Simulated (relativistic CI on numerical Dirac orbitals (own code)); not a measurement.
## Ra23+: sensitivity of the levels to the model

Base calculation: Dirac-Coulomb-Breit CI, separate exchange-only KLI orbitals for each configuration, model QED (radiative potential, 1s self-energy scaled to tabulated hydrogen-like ionisation energies), unscaled Slater integrals.

Configuration list (outside the closed core [Kr] 4d10): 4f¹⁴5s²5p³, 4f¹⁴5s5p⁴, 4f¹⁴5s²5p²5d, 4f¹⁴5s5p³5d, 4f¹⁴5s²5p²5f, 4f¹³5s²5p⁴, 4f¹⁴5s5p³5f, 4f¹⁴5s²5p²5g, 4f¹⁴5p⁴5d, 4f¹⁴5s²5p²6s, 4f¹⁴5s5p²5d², 4f¹⁴5s5p³5g, 4f¹⁴5s²5p5d5f, 4f¹⁴5s²5p²6p, 4f¹³5s²5p³5d, 4f¹⁴5p⁴6s, 4f¹⁴5s5p³6s, 4f¹⁴5s²5p²6d, 4f¹⁴5s5p²5d6s, 4f¹⁴5s²5p5f6s, 4f¹⁴5p⁵, 4f¹³5p⁶, 4f¹⁴5s²5p5d², 4f¹⁴5s²5d³, 4f¹⁴5s5p5d³, 4f¹⁴5s²5d²5f, 4f¹⁴5s5p5d²5f, 4f¹⁴5p³5d², 4f¹⁴5p²5d³, 4f¹⁴5p²5d²5f, 4f¹³5p⁴5d², 4f¹⁴5s²5p5f², 4f¹⁴5s²5d5f², 4f¹⁴5s5p5d5f², 4f¹⁴5s²5f³, 4f¹⁴5s5p5f³, 4f¹⁴5s²5p5d6s, 4f¹⁴5s²5d²6s, 4f¹⁴5s5p5d²6s, 4f¹⁴5s²5d5f6s, 4f¹⁴5s5p5d5f6s, 4f¹⁴5p⁴5f, 4f¹³5p⁵5f, 4f¹⁴5s5p²5d5f, 4f¹⁴5p²5d5f², 4f¹⁴5s²5p6s², 4f¹⁴5s²5d6s², 4f¹⁴5s5p5d6s², 4f¹⁴5s²5f6s², 4f¹⁴5s5p5f6s². Double excitations out of closed p, d and f shells are left out; levels of such configurations are missing from the list, as are those of other unlisted configurations, and high levels can miss mixing partners. These lack a partner that the ground configuration has and come out too high: 4f¹³5s²5p³5d, 4f¹⁴5s²5p²5g, 4f¹⁴5s5p³5g, 4f¹⁴5s²5p²6p, 4f¹⁴5s²5p²6d.

Variants: (1) valence Slater integrals scaled by 0.9; (2) QED terms removed. Shifts of the energy above 4f¹⁴5s²5p³ ²P°3/2, in cm⁻¹, for the lowest level and the first level of each name with at least 55 % of one term (blank where a level changes its place among those of its configuration and J or its character, or is not in the variant):

```
             Level     Base   Δ(1)   Δ(2)
 4f¹⁴5s²5p³ ²P°3/2        0      0      0
 4f¹⁴5s²5p³ ²D°5/2   392343   +806   -204
 4f¹⁴5s²5p³ ²P°1/2   424598  -2255   -194
   4f¹⁴5s5p⁴ ²S1/2   906196  +1054  +4048
4f¹⁴5s²5p²5d ⁴D1/2  1096259  +5661   +733
4f¹⁴5s²5p²5d ²G9/2  1191127  +3251   +499
4f¹³5s²5p⁴ ⁴G°11/2  1474180  -1229  -1556
 4f¹³5s²5p⁴ ²D°3/2  1478182  -1480  -1549
 4f¹³5s²5p⁴ ⁴D°1/2  1544173  -1430  -1717
4f¹⁴5s²5p²5d ⁴F9/2  1573589  +5128   +326
```

At this charge energies of transitions that change n are usually good to better than 1 %, and those within a shell (Δn = 0) to a few per cent.

Ionisation energy from the two ground configurations alone: base 639.104 eV. The NIST ASD value (theoretical) is 660 eV. The gap of more than 2 % comes from missing correlation, or from a tabulated value that is itself an estimate.

LS names give the leading component of a level, which can be under half, so a name can repeat, a term be missing and a line seem to break the LS rules.

Time and hardware: 3 timed runs behind this took 18 to 24 s of wall time each, on one thread of Intel Xeon Platinum 8259CL (Skylake/Cascade Lake). The hosts were shared, so the times are rough.
